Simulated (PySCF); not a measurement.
BH₂Cl, SMILES ClB. The structure is a stationary point at B3LYP-D3(BJ)/def2-TZVP.

TDA-ωB97X/def2-TZVPD (PySCF) puts the lowest singlet excitations at 5.27, 7.73, 7.80, 7.97, 8.40, 8.99 eV and the lowest triplet (TDA) at 4.88 eV.

Q: What are the lowest singlet roots from EOM-CCSD/aug-cc-pVDZ (PySCF 2.14.0)? (The exact figures need the calculation; the answer reports its results.)

A: 5.32, 7.54, 7.91, 8.18, 8.22, 8.85 eV; the two lowest triplets are at 5.02 and 6.47 eV. S1 differs by 0.05 eV (second minus first; roots are paired by order, and the bases may differ).
